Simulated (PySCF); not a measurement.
C7H8O2.
Cartesian coordinates in Å at the PBE0-D3(BJ)/def2-SVP level; atoms count from 1:
```
atom  x, y, z in Å
C1    -1.446    2.485   -3.555
C2    -0.611    1.834   -2.729
C3    -1.036    1.047   -1.592
C4    -0.191    0.394   -0.763
C5    -0.614   -0.389    0.371
C6     0.245   -1.027    1.181
O7    -0.228   -1.752    2.240
C8     0.659   -2.382    3.032
O9     1.845   -2.369    2.897
H10   -2.530    2.453   -3.406
H11   -1.075    3.067   -4.402
H12    0.469    1.888   -2.909
H13   -2.114    0.987   -1.404
H14    0.888    0.456   -0.953
H15   -1.685   -0.467    0.583
H16    1.331   -1.022    1.069
H17    0.104   -2.915    3.829
```

Computed with PySCF at CAM-B3LYP/def2-SVPD, non-relativistic, on one gas-phase PBE0-D3(BJ)/def2-SVP geometry that isn't relaxed in the solvent. The solvent is an IEF-PCM continuum (Bondi radii, 1.10 Å for H, scaled by 1.2), and excitations are vertical TDDFT with non-equilibrium linear response and a frozen core. The model holds no explicit solvent molecules, cavitation or dispersion.

Gas-phase singlets (H = HOMO, L = LUMO):

```json
{"state": "S1", "E (eV)": "4.604", "λ (nm)": "269", "f": "1.347", "leading configurations": "H→L 98%"}
{"state": "S2", "E (eV)": "5.718", "λ (nm)": "217", "f": "0.001", "leading configurations": "H-2→L+1 53%, H-2→L 42%"}
{"state": "S3", "E (eV)": "5.998", "λ (nm)": "207", "f": "0.019", "leading configurations": "H→L+1 92%"}
{"state": "S4", "E (eV)": "6.188", "λ (nm)": "200", "f": "0.000", "leading configurations": "H→L+3 81%, H→L+2 14%"}
{"state": "S5", "E (eV)": "6.345", "λ (nm)": "195", "f": "0.005", "leading configurations": "H→L+4 41%, H→L+2 32%"}
```

Task: What are the lowest 5 singlets in cyclohexane (ε = 2.017)?

Result: 
```
state  E (eV)  λ (nm)      f  leading configurations  change by rank (eV)
   S1   4.359     284  1.487                 H→L 98%               -0.245
   S2   5.768     215  0.002  H-2→L+1 53%, H-2→L 42%               +0.050
   S3   5.923     209  0.011               H→L+1 92%               -0.075
   S4   6.268     198  0.000               H→L+3 93%               +0.080
   S5   6.332     196  0.006    H→L+2 43%, H→L+4 38%               -0.013
```

Task: What are the lowest 5 singlets in dimethylsulfoxide (ε = 46.83)?

Result: 
| state | E (eV) | λ (nm) | f | leading configurations | change by rank (eV) |
| --- | --- | --- | --- | --- | --- |
| S1 | 4.344 | 285 | 1.501 | H→L 98% | -0.260 |
| S2 | 5.850 | 212 | 0.002 | H-2→L+1 53%, H-2→L 42% | +0.132 |
| S3 | 5.923 | 209 | 0.011 | H→L+1 93% | -0.075 |
| S4 | 6.322 | 196 | 0.007 | H→L+2 48%, H→L+4 33% | +0.134 |
| S5 | 6.397 | 194 | 0.001 | H-1→L 85%, H→L+5 10% | +0.052 |

Task: The ground-state energy changes by -0.274 eV from gas to dimethylsulfoxide. By how much does the total energy of gas-phase S1 change?

Result: E(S1) = E(S0) + excitation energy, so it changes by -0.274 − 0.260 = -0.534 eV: it is lowered more than the ground state, which is what a red shift means. This is the vertical state, with the slow part of the continuum still set for S0.

Task: How do the frontier levels move from gas to dimethylsulfoxide?

Result: 
```csv
orbital,gas (eV),solvent (eV),change (eV),"Löwdin shares, gas","Löwdin shares, solvent"
LUMO+2,1.47,1.61,+0.14,"C8 28 %, O7 18 %, H17 15 %, C5 8 %","C8 32 %, C6 15 %, O9 14 %, O7 9 %"
LUMO+1,0.88,0.98,+0.10,"C8 29 %, O9 22 %, O7 14 %, H17 7 %","C8 30 %, O9 22 %, O7 14 %, C1 7 %"
LUMO,-0.68,-0.58,+0.10,"C6 15 %, C1 14 %, C3 14 %, C4 13 %","C6 15 %, C1 14 %, C3 14 %, C4 13 %"
HOMO,-7.35,-7.25,+0.10,"C3 17 %, C1 16 %, C4 15 %, C6 15 %","C3 17 %, C1 16 %, C4 15 %, C6 15 %"
HOMO-1,-9.67,-9.59,+0.08,"C2 20 %, C5 18 %, C1 18 %, C6 10 %","C2 20 %, C5 18 %, C1 18 %, C6 10 %"
HOMO-2,-10.31,-10.35,-0.04,"O9 67 %, C8 13 %, O7 9 %, H17 6 %","O9 66 %, C8 13 %, O7 8 %, H17 7 %"
HOMO-3,-11.31,-11.23,+0.08,"C3 23 %, C4 20 %, C2 16 %, C5 8 %","C3 23 %, C4 20 %, C2 16 %, C5 9 %"
```

The HOMO–LUMO gap goes from 6.67 to 6.68 eV. Rows go by rank; for LUMO+2 the atom shares or the degeneracy differ between the runs, so the row needn't follow one orbital.

Timing: 3 timed runs behind this (TDDFT CAM-B3LYP/def2-SVPD; inputs of 17 atoms) took 2.2 to 3.3 min of wall time each, on one thread (processor not recorded).
